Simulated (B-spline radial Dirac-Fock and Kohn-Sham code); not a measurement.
**EELS cross sections of the Es M5 edge**

System: atomic einsteinium in the configuration [Rn] 5f11 7s2. Model: the first Born approximation with generalised oscillator strengths from a Dirac-Hartree-Slater potential (longitudinal and transverse terms; continuum final states only, so no white lines or fine structure). Program: a B-spline atomic structure program. The edge is taken at 4368.5 eV (orbital energy of the model).

Partial cross sections σ(β, Δ) in barn, integrated over a window Δ above the edge and up to the collection semi-angle β, for parallel illumination:

```tsv
E₀ (kV)	β (mrad)	Δ = 25 eV	Δ = 50 eV	Δ = 100 eV	Δ = 200 eV	Δ = 300 eV
60	10	0.480	1.30	2.95	5.95	8.61
60	50	7.38	19.9	45.4	92.5	135
80	5	0.170	0.461	1.05	2.11	3.05
100	50	8.69	23.5	53.6	110	160
120	5	0.268	0.728	1.65	3.33	4.82
120	10	?	?	?	?	?
120	20	3.17	8.61	19.6	39.8	57.8
120	50	8.94	24.2	55.2	113	166
200	10	1.69	4.59	10.4	21.1	30.6
200	20	4.37	11.9	27.1	55.2	80.4
300	10	2.52	6.85	15.6	31.7	46.0
300	20	5.32	14.5	33.0	67.5	98.7
300	50	9.37	25.2	57.7	119	175
300	100	11.3	30.1	68.4	141	209
```

Question: Give the row for 120 kV and 10 mrad.

Answer: 1.00 b for 25 eV, 2.72 b for 50 eV, 6.18 b for 100 eV, 12.5 b for 200 eV, 18.1 b for 300 eV.

Values without a named source are computed, but for edge energies of neutral atoms, which are taken from tables.
